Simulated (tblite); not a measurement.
Compound: C5H6F5OP.
Bonds: O1–P2 (double), P2–C3, C3–F4, C3–F5, C3–C6, C6–F7, C6–F8, C6–F9, P2–C10, C10–C11, C11–C12, P2–C12. Hydrogens: H13, H14 on C10; H15, H16 on C11; H17, H18 on C12.

Structure optimised with GFN2-xTB, isolated species.

Problem. List the bond lengths, angles and torsions at this level.

Solution. 
| bond | length (bohr) | order |
| --- | --- | --- |
| O1=P2 | 2.753 | double |
| P2–C3 | 3.580 | single |
| C3–F4, C3–F5 | 2.551 | single |
| C3–C6 | 2.894 | single |
| C6–F7 | 2.499 | single |
| C6–F8 | 2.516 | single |
| C6–F9 | 2.541 | single |
| P2–C10, P2–C12 | 3.484 | single |
| C10–C11, C11–C12 | 2.920 | single |
| C10–H13, C12–H18 | 2.060 | single |
| C10–H14, C12–H17 | 2.054 | single |
| C11–H15 | 2.057 | single |
| C11–H16 | 2.056 | single |

Bonds in one row agree within 0.02 bohr and their mean is given. Orders are formal, as drawn. A selection of angles:
| angle | degrees |
| --- | --- |
| O1–P2–C3 | 110.7 |
| O1–P2–C10 | 125.4 |
| C3–P2–C10 | 104.0 |
| C3–P2–C12 | 106.2 |
| C10–P2–C12 | 78.9 |
| P2–C3–F4 | 109.7 |
| P2–C3–F5 | 113.2 |
| P2–C3–C6 | 106.8 |
| F4–C3–F5 | 106.6 |
| F4–C3–C6 | 111.0 |
| F5–C3–C6 | 109.7 |
| C3–C6–F7 | 111.8 |
| C3–C6–F8 | 114.0 |
| C3–C6–F9 | 107.5 |
| F7–C6–F8 | 108.1 |
| P2–C10–C11 | 89.6 |
| C10–C11–C12 | 98.6 |

Dihedral angles: O1–P2–C3–F4 -71° (synclinal); P2–C3–C6–F7 -77° (synclinal); O1–P2–C10–C11 -140° (anticlinal); P2–C10–C11–C12 15° (synperiplanar); C10–C11–C12–P2 -15° (synperiplanar); O1–P2–C12–C11 139° (anticlinal). The mirror-image conformer, all signs reversed, is as good.

The C–F distances run from 1.322 Å (C6–F7, drawn single) to 1.351 Å (C3–F5, drawn single), a spread of 0.029 Å. The 4-membered ring P2–C10–C11–C12 has internal angles of 78.9° to 98.6° (sum 357°, against 360° for a flat polygon); it is puckered, 0.10 Å rms from its mean plane, widest ring torsion 15°. P2 (phosphoryl phosphorus) has angles from 78.9° to 126.4°. Of the pairs four or more bonds apart, F9···C12 is among the closest relative to their van der Waals radii: 3.11 Å, 98 % of the sum of Bondi's values. The 3 C–P bonds span 1.843 Å (P2–C10, drawn single) to 1.894 Å (P2–C3, drawn single), a spread of 0.051 Å.

Point group: C1 (no symmetry element, even within 0.4 Å). Its GFN2-xTB frequencies are all real (lowest 46 cm⁻¹). One conformer, not necessarily the lowest.

The numbers are calculated, not measured.
